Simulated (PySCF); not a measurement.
Input for PySCF:
```python
from pyscf import gto, scf

mol = gto.Mole()
mol.atom = '''
    C    -0.593014    0.270951   -0.342303
    C     0.627819   -0.114573    0.192281
    H    -1.564532   -0.043990    0.030199
    H     1.004227   -0.495726    1.019368
'''
mol.basis = 'cc-pvdz'
mol.charge = -1
mol.spin = 1
mol.verbose = 3
mol.build()

mf = scf.UHF(mol)
mf.kernel()
g = mf.nuc_grad_method()
grad = g.kernel()
```

What does this run give for the nuclear repulsion energy, number of basis functions, total energy, HOMO energy?


```
Property                         Value
-------------------------  -----------
nuclear repulsion energy    22.9280 Eh
number of basis functions           38
total energy               -76.7036 Eh
HOMO energy                   -0.33 eV
```

These values belong to the state on which the SCF converged, which isn't shown to be the lowest.
